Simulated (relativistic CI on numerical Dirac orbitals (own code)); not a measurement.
## Sensitivity of the levels of Hs⁷⁸⁺ to α and to the nuclear radius

Calculated at this level of theory: Dirac-Coulomb-Breit CI, orbitals from a KLI potential per configuration, derivatives by finite differences, unscaled Slater integrals, QED left out (own radial code, finite nucleus).

Configuration list (outside the closed core [Ar] 3d10): 4s2, 4s 4p, 4p2, 4s 4d, 4s 4f, 4d2, 4f2, 4p 4d. Levels of other configurations are missing.

With x = (α/α₀)² − 1 an excitation energy changes as ω = ω₀ + qx; K = 2q/ω₀ is the relative enhancement. Terms are leading LS components, so labels can repeat. The field-shift factor is F = δν/δ⟨r²⟩ for the transition from the lowest level.

Lowest level 4s2 1S_0.

| Level | ω₀ (cm⁻¹) | q (cm⁻¹) | K | F (GHz/fm²) |
| --- | --- | --- | --- | --- |
| 4s 4p 3P°_0 | 1464408 | 407800 | 0.557 | -62000 |
| 4s 4p 3P°_1 | 1583731 | 440200 | 0.556 | -62300 |
| 4p2 3P_0 | 3308592 | 906800 | 0.548 | -125000 |
| 4s 4p 3P°_2 | 7803914 | 1.088e+07 | 2.79 | -77700 |
| 4s 4p 1P°_1 | 8033260 | 1.085e+07 | 2.7 | -77400 |
| 4p2 3P_1 | 9542711 | 1.132e+07 | 2.37 | -140000 |
| 4p2 1D_2 | 9557101 | 1.13e+07 | 2.37 | -137000 |
| 4s 4d 3D_1 | 10120302 | 1.109e+07 | 2.19 | -77300 |
| 4s 4d 3D_2 | 10204840 | 1.111e+07 | 2.18 | -79800 |
| 4s 4d 3D_3 | 11291252 | 1.235e+07 | 2.19 | -77100 |
| 4s 4d 1D_2 | 11410285 | 1.235e+07 | 2.17 | -77800 |
| 4p 4d 3F°_2 | 11657402 | 1.153e+07 | 1.98 | -140000 |
| 4p 4d 3D°_1 | 11914116 | 1.154e+07 | 1.94 | -140000 |

At this charge energies of transitions that change n are usually good to better than 1 %, and those within a shell (Δn = 0) to a few per cent.
